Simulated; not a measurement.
Gas-phase electronic energies from the program, PBE0-D4/def2-TZVP geometries. CCSD(T)/CBS adds triple-zeta CCSD(T) − MP2 to the extrapolated MP2 energy (def2 sets, frozen cores). This one scheme is used for every species. Functionals use def2-TZVPP. B3LYP here is the variant with VWN-RPA as its local correlation; programs differ in this. HSE06 is defined as in plane-wave codes. For Ga outer-core shells are correlated without core-valence functions, which leaves a few kJ/mol of doubt a bond. Scalar relativity is left out up to krypton. One conformer a species, not always the lowest.

Reaction (formal exchange of groups at the Si–Si bond): `C=N[SiH](O)[SiH3]` + `[GaH3]` → `C=N[SiH](O)[GaH2]` + SiH₄

```json
{"level": "LDA (SPW92)", "ΔE (kJ/mol)": "-4.3", "difference from CCSD(T)/CBS": "8.0"}
{"level": "PBE-D4", "ΔE (kJ/mol)": "-7.3", "difference from CCSD(T)/CBS": "5.0"}
{"level": "revPBE-D4", "ΔE (kJ/mol)": "-7.0", "difference from CCSD(T)/CBS": "5.3"}
{"level": "BLYP-D4", "ΔE (kJ/mol)": "-11.6", "difference from CCSD(T)/CBS": "0.7"}
{"level": "r2SCAN-D4", "ΔE (kJ/mol)": "-6.4", "difference from CCSD(T)/CBS": "5.9"}
{"level": "B97M-V", "ΔE (kJ/mol)": "0.1", "difference from CCSD(T)/CBS": "12.4"}
{"level": "PBE0-D4", "ΔE (kJ/mol)": "-6.8", "difference from CCSD(T)/CBS": "5.5"}
{"level": "B3LYP-D4", "ΔE (kJ/mol)": "-10.7", "difference from CCSD(T)/CBS": "1.6"}
{"level": "r2SCANh-D4", "ΔE (kJ/mol)": "-6.5", "difference from CCSD(T)/CBS": "5.8"}
{"level": "r2SCAN0-D4", "ΔE (kJ/mol)": "-6.8", "difference from CCSD(T)/CBS": "5.5"}
{"level": "HSE06-D4", "ΔE (kJ/mol)": "-7.0", "difference from CCSD(T)/CBS": "5.3"}
{"level": "BHLYP-D4", "ΔE (kJ/mol)": "-11.2", "difference from CCSD(T)/CBS": "1.1"}
{"level": "CAM-B3LYP-D4", "ΔE (kJ/mol)": "-8.6", "difference from CCSD(T)/CBS": "3.7"}
{"level": "ωB97X-V", "ΔE (kJ/mol)": "-6.3", "difference from CCSD(T)/CBS": "6.0"}
{"level": "ωB97M-V", "ΔE (kJ/mol)": "-9.8", "difference from CCSD(T)/CBS": "2.5"}
{"level": "B2PLYP", "ΔE (kJ/mol)": "-11.1", "difference from CCSD(T)/CBS": "1.2"}
{"level": "PBE-QIDH", "ΔE (kJ/mol)": "-8.3", "difference from CCSD(T)/CBS": "4.0"}
{"level": "PBE", "ΔE (kJ/mol)": "-7.5", "difference from CCSD(T)/CBS": "4.8"}
{"level": "revPBE", "ΔE (kJ/mol)": "-7.9", "difference from CCSD(T)/CBS": "4.4"}
{"level": "BLYP", "ΔE (kJ/mol)": "-11.9", "difference from CCSD(T)/CBS": "0.4"}
{"level": "r2SCAN", "ΔE (kJ/mol)": "-6.6", "difference from CCSD(T)/CBS": "5.7"}
{"level": "B3LYP", "ΔE (kJ/mol)": "-10.8", "difference from CCSD(T)/CBS": "1.5"}
{"level": "r2SCANh", "ΔE (kJ/mol)": "-6.7", "difference from CCSD(T)/CBS": "5.6"}
{"level": "r2SCAN0", "ΔE (kJ/mol)": "-7.0", "difference from CCSD(T)/CBS": "5.3"}
{"level": "HSE06", "ΔE (kJ/mol)": "-7.1", "difference from CCSD(T)/CBS": "5.2"}
{"level": "BHLYP", "ΔE (kJ/mol)": "-10.2", "difference from CCSD(T)/CBS": "2.1"}
{"level": "CAM-B3LYP", "ΔE (kJ/mol)": "-8.6", "difference from CCSD(T)/CBS": "3.7"}
{"level": "LC-ωPBE", "ΔE (kJ/mol)": "-4.4", "difference from CCSD(T)/CBS": "7.9"}
{"level": "HF/def2-SVP", "ΔE (kJ/mol)": "-8.6", "difference from CCSD(T)/CBS": "3.7"}
{"level": "MP2/def2-SVP", "ΔE (kJ/mol)": "-8.3", "difference from CCSD(T)/CBS": "4.0"}
{"level": "CCSD/def2-SVP", "ΔE (kJ/mol)": "-8.9", "difference from CCSD(T)/CBS": "3.4"}
{"level": "MP2/def2-TZVPP", "ΔE (kJ/mol)": "-12.5", "difference from CCSD(T)/CBS": "-0.2"}
{"level": "SCS-MP2/def2-TZVPP", "ΔE (kJ/mol)": "-13.1", "difference from CCSD(T)/CBS": "-0.8"}
{"level": "CCSD(T)/def2-TZVPP", "ΔE (kJ/mol)": "-11.7", "difference from CCSD(T)/CBS": "0.6"}
{"level": "HF/def2-QZVPP", "ΔE (kJ/mol)": "-8.9", "difference from CCSD(T)/CBS": "3.4"}
{"level": "MP2/def2-QZVPP", "ΔE (kJ/mol)": "-12.6", "difference from CCSD(T)/CBS": "-0.3"}
{"level": "SCS-MP2/def2-QZVPP", "ΔE (kJ/mol)": "-12.7", "difference from CCSD(T)/CBS": "-0.4"}
{"level": "HF/CBS(def2)", "ΔE (kJ/mol)": "-8.8", "difference from CCSD(T)/CBS": "3.5"}
{"level": "MP2/CBS(def2)", "ΔE (kJ/mol)": "-13.1", "difference from CCSD(T)/CBS": "-0.8"}
{"level": "CCSD/CBS(def2)", "ΔE (kJ/mol)": "-12.4", "difference from CCSD(T)/CBS": "-0.1"}
{"level": "CCSD(T)/CBS", "ΔE (kJ/mol)": "-12.3", "difference from CCSD(T)/CBS": "0"}
```

Largest T1 diagnostic among the species: 0.014.

Leaving LDA and LC-ωPBE aside and taking each functional with its dispersion term where it has one, the values spread over 11.7 kJ/mol, from BLYP-D4 to B97M-V. LDA lies +3.2 kJ/mol from PBE without D4. At CCSD(T), def2-SVP lies +3.5 kJ/mol from the extrapolated value and def2-TZVPP +0.6 kJ/mol.

CCSD(T)/CBS has its own doubt, a few kJ/mol and more with outer-core shells, so smaller differences from it don't rank the levels.

Wall times of runs on species here (4 to 12 atoms): HSE06-D4/def2-TZVPP single point, 1 s on 2 threads; PBE0-D4/def2-TZVPP single point (4 runs), 0.45 to 6.5 s each on 2 to 4 threads; r2SCAN-D4/def2-TZVPP single point (4 runs), 1.2 to 8.5 s each on 2 to 4 threads; LC-wPBE/def2-TZVPP single point (2 runs), 2.7 to 5.5 s each on 2 to 4 threads; CCSD(T)/def2-TZVPP single point (4 runs), 1 s to 1.7 min each on 2 to 4 threads, plus one NVIDIA H100 GPU for one of the runs; PBE0-D4/def2-TZVP vibrational analysis (4 runs), 9 s to 2.4 min each on 2 to 4 threads, plus one NVIDIA H100 GPU for one of the runs. They ran on AMD EPYC 7R13 or Intel Xeon at 2.8 GHz (where recorded). Some hosts and some GPUs were shared with other jobs. The program was a development build.
